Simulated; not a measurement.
The numbers below are computed, except where a source is named.
All-electron atom: the dysprosium ion Dy+ in [Xe] 4f10 6s1.

Level of theory: scalar-relativistic Kohn-Sham, PBE, spin-polarised, spherical densities, finite nucleus; open shells are filled with parallel spins first (spin-orbit coupling, left out, can overturn this in heavy ions); Fermi nuclear charge, rms radius 5.2218 fm (a radial shooting solver on a logarithmic mesh with Libxc functionals).

Energy parts (eV):
total: -330783.35
kinetic: 356803.92
electron-nucleus: -809044.01
Hartree: 128612.67
exchange-correlation: -7155.93

Orbitals (lengths in bohr, moments of r in powers of bohr; r(max) is where P^2 peaks):
1s up: occ. 1; eigenvalue (eV) -53656.80; <r> 0.02112; <r^4> 9.916e-07; r(max) 0.01338
1s down: occ. 1; eigenvalue (eV) -53656.79; <r> 0.02112; <r^4> 9.916e-07; r(max) 0.01338
2s up: occ. 1; eigenvalue (eV) -8940.534; <r> 0.08978; <r^4> 0.0001559; r(max) 0.07604
2s down: occ. 1; eigenvalue (eV) -8940.495; <r> 0.08978; <r^4> 0.0001559; r(max) 0.07604
2p up: occ. 3; eigenvalue (eV) -7934.330; <r> 0.07945; <r^4> 0.0001175; r(max) 0.06168
2p down: occ. 3; eigenvalue (eV) -7934.301; <r> 0.07945; <r^4> 0.0001175; r(max) 0.06168
3s up: occ. 1; eigenvalue (eV) -1995.506; <r> 0.2346; <r^4> 0.005962; r(max) 0.2155
3s down: occ. 1; eigenvalue (eV) -1993.951; <r> 0.2345; <r^4> 0.005950; r(max) 0.2154
3p up: occ. 3; eigenvalue (eV) -1686.520; <r> 0.2335; <r^4> 0.006273; r(max) 0.2117
3p down: occ. 3; eigenvalue (eV) -1684.970; <r> 0.2333; <r^4> 0.006257; r(max) 0.2116
3d up: occ. 5; eigenvalue (eV) -1288.837; <r> 0.2122; <r^4> 0.004964; r(max) 0.1730
3d down: occ. 5; eigenvalue (eV) -1287.653; <r> 0.2120; <r^4> 0.004946; r(max) 0.1729
4s up: occ. 1; eigenvalue (eV) -401.0876; <r> 0.5300; <r^4> 0.1462; r(max) 0.4941
4s down: occ. 1; eigenvalue (eV) -397.6362; <r> 0.5300; <r^4> 0.1463; r(max) 0.4940
4p up: occ. 3; eigenvalue (eV) -299.3568; <r> 0.5616; <r^4> 0.1928; r(max) 0.5160
4p down: occ. 3; eigenvalue (eV) -295.9407; <r> 0.5617; <r^4> 0.1932; r(max) 0.5160
4d up: occ. 5; eigenvalue (eV) -160.7717; <r> 0.6097; <r^4> 0.3043; r(max) 0.5346
4d down: occ. 5; eigenvalue (eV) -157.3943; <r> 0.6102; <r^4> 0.3066; r(max) 0.5345
5s up: occ. 1; eigenvalue (eV) -56.1308; <r> 1.297; <r^4> 5.375; r(max) 1.155
5s down: occ. 1; eigenvalue (eV) -54.3338; <r> 1.307; <r^4> 5.559; r(max) 1.163
5p up: occ. 3; eigenvalue (eV) -32.3842; <r> 1.537; <r^4> 11.50; r(max) 1.319
5p down: occ. 3; eigenvalue (eV) -31.0045; <r> 1.552; <r^4> 11.93; r(max) 1.331
4f up: occ. 7; eigenvalue (eV) -10.7369; <r> 0.8612; <r^4> 3.551; r(max) 0.5385
6s up: occ. 1; eigenvalue (eV) -9.2262; <r> 3.680; <r^4> 349.3; r(max) 3.224
6s down: occ. 0; eigenvalue (eV) -8.1897; <r> 3.657; <r^4> 341.4; r(max) 3.226
4f down: occ. 3; eigenvalue (eV) -7.7745; <r> 0.8992; <r^4> 5.002; r(max) 0.5403
5d up: occ. 0; eigenvalue (eV) -7.2347; <r> 2.775; <r^4> 170.8; r(max) 2.005
5d down: occ. 0; eigenvalue (eV) -6.2864; <r> 2.760; <r^4> 164.3; r(max) 2.017
6p up: occ. 0; eigenvalue (eV) -5.7218; <r> 4.750; <r^4> 974.0; r(max) 4.120
6p down: occ. 0; eigenvalue (eV) -4.6165; <r> 4.775; <r^4> 1056; r(max) 4.075

The highest occupied level is 4f down at -7.775 eV. The configuration is held as typed, so some empty levels lie below it. The spin density at the nucleus is 37.07 e/bohr^3 (1s 0.14, 2s -0.62, 3s -10.68, 4s 2.08, 5s 9.66, 6s 36.49).

Run time: the run behind this took 0.53 s on one thread (processor not recorded).
